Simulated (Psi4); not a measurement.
CH₃O₂ (SMILES O=C[OH2+]), charge +1, singlet, at a GFN2-xTB geometry; CCSD/STO-3G in Psi4.

This input is right and runs as meant.

The Psi4 input:
```
memory 2 GB

molecule {
1 1
  O    -0.99670430   -0.48679131   -0.02050171
  C     0.16260915    0.52937802   -0.00703074
  O     1.22437017    0.11575511    0.11238354
  H    -0.70362568   -1.42889272   -0.05203392
  H    -0.30185128    1.51257374   -0.07705403
  H    -1.79150481   -0.29165963   -0.56378237
}

set basis sto-3g

energy('ccsd')
print_variables()
```

It converges to -186.76670 Eh.

Edit:
```diff
-  H    -0.70362568   -1.42889272   -0.05203392
+H    -0,70362568   -1.42889272   -0.05203392
```

Q: What happens when this is run?

A: A coordinate of atom 4 has a decimal comma. The program stops before any SCF cycle: `qcelemental.exceptions.MoleculeFormatError: Unprocessable Molecule remnants under [psi4, xyz, xyz+, psi4+]:`.

Edit:
```diff
-energy('ccsd')
+energy('csd')
 print_variables()
```

Q: What happens when this is run?

A: The method is misspelt. The program stops before any SCF cycle: `psi4.driver.p4util.exceptions.MissingMethodError: Method=csd is not available for any derivative level. Did you mean? lccd ccd ccsd cc2 cc3 bccd cisd cisdt qcisd lccsd ci2 ci3 ci4 ci5 ci6 ci7 ci8 ci9 ksdt ms0 ms1 ms2`.

Edit:
```diff
-memory 2 GB
+memory 2 MB
```

Q: What does the program do after this edit?

A: The memory is far too small. The program stops before any SCF cycle: `psi4.driver.p4util.exceptions.ValidationError: set_memory(): Requested 1.91 MiB (2.0 MB); minimum 250 MiB (263 MB). Please, sir, I want some more.`.
